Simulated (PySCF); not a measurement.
## Dipole response of Db⁸²⁺ (dubnium, charge +82)

[Ar] 3d5, high-spin 6S determinant. All numbers are calculated (PySCF 2.14, scalar relativity by spin-free X2C-1e, in an even-tempered Gaussian basis (16 s from 30 bohr⁻², ratio 2.5; 13 p from 39 bohr⁻², ratio 2.5; 7 d from 39 bohr⁻², ratio 2.5; 4 f from 150 bohr⁻², ratio 2.7; 3 g from 220 bohr⁻², ratio 2.7)). Coupled (time-dependent) response in atomic units; α is the mean over directions.

```csv
method,mean α (bohr³),C₆ (like pair),S(−4)
UHF,0.0004470,1.393e-05,1.295e-07
PBE0,0.0004463,1.394e-05,1.283e-07
```

S(−4) is the Cauchy moment in α(ω) = α(0) + S(−4) ω² + …

α(iu) at PBE0:

```csv
u (hartree),α(iu) (bohr³)
0,0.0004463
9.00,0.0004363
18.0,0.0004098
36.0,0.0003388
54.0,0.0002776
72.0,0.0002344
90.0,0.0002042
135,0.0001580
180,0.0001295
270,9.207e-05
450,5.176e-05
```

For an ion, C₆ is the dispersion term alone; charge-induced terms of lower order in 1/R come first.

Spin-orbit coupling, which splits the p, d and f shells strongly at this Z, is absent. Spin-orbit coupling is strong in this species (close to jj coupling), so the high-spin LS determinant is a model state, not a physical level.
